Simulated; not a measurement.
Exchange energies: the exact (Fock) value of the Kohn-Sham orbitals and density-functional approximations, as 100 (|E| - |E exact|)/|E exact|, negative where the magnitude is too small. Species: Mn+ [Ar] 3d5 4s1; B2+ [He] 2s1; Fr [Rn] 7s1. Calculated with a radial shooting solver on a logarithmic mesh with Libxc functionals: non-relativistic Kohn-Sham, exchange-only B88, spin-polarised, spherical densities, point nucleus. Every spin shell is full or empty, so the densities are truly spherical. Functionals are evaluated on that one density, not self-consistently.

| functional | Mn+ | B2+ | Fr |
|---|---|---|---|
| exact (hartree) | -50.7540 | -3.22077 | -394.291 |
| LDA | -6.43 | -13.35 | -3.70 |
| B88 | +0.23 | -0.27 | +0.02 |
| PBE | -0.28 | -1.25 | -0.38 |
| revPBE | 0.00 | +0.08 | -0.30 |
| PW91 | +0.16 | -0.93 | 0.00 |
| AM05 | -5.76 | -10.41 | -3.52 |
| B86b | +0.27 | -0.35 | -0.05 |
| EV93 | +0.66 | +4.48 | -0.58 |
| APBE | +0.70 | +0.32 | +0.19 |
| TPSS | +0.25 | +0.38 | -0.49 |
| revTPSS | -0.48 | +0.26 | -0.93 |
| SCAN | +0.42 | -0.06 | +0.01 |
| r2SCAN | +0.14 | -0.10 | -0.23 |
| MS2 | -0.03 | +0.47 | -0.71 |
| Tao-Mo | -0.26 | +0.52 | -0.87 |

Time and hardware: 3 timed runs behind this took 0.08 to 0.34 s of wall time each, on one thread (processor not recorded).
